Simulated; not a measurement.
Values are calculated unless marked as measured or tabulated.
Polarisability of the aluminium ion Al+, [Ne] 3s2, at imaginary frequency. Level of theory: scalar-relativistic Kohn-Sham, exchange-only LDA, spin-polarised, spherical densities, finite nucleus; Fermi nuclear charge, rms radius 3.061 fm (a radial shooting solver on a logarithmic mesh with Libxc functionals). Response by self-consistent Sternheimer equations with the Hartree and adiabatic exchange-only LDA kernel, the relativistic mass of each level held fixed and spin-orbit coupling left out.

w (hartree),alpha1(iw) (bohr^3),alpha2(iw) (bohr^5)
0.00266,23.91,136.2
0.0143,23.85,136.1
0.0360,23.51,135.2
0.0697,22.48,132.6
0.118,20.21,126.4
0.186,16.46,114.3
0.280,11.84,95.05
0.413,7.533,70.40
0.605,4.351,45.67
0.892,2.360,25.97
1.35,1.239,13.03
2.12,0.6398,5.759
3.59,0.3155,2.168
6.94,0.1267,0.6307
17.5,0.02821,0.1068

Static values: alpha1 = 23.92 bohr^3 (3.544 angstrom^3; uncoupled 42.19), alpha2 = 136.2 bohr^5, alpha3 = 1255 bohr^7. C6 = 120.6, C8 = 4157, triple-dipole C9 = 2135 atomic units. One-pole (London) frequency 4 C6 / (3 alpha1^2) = 0.281 hartree, against 0.506 for minus the highest occupied eigenvalue.

Time and hardware: the run behind this took 0.28 s on one thread (processor not recorded).
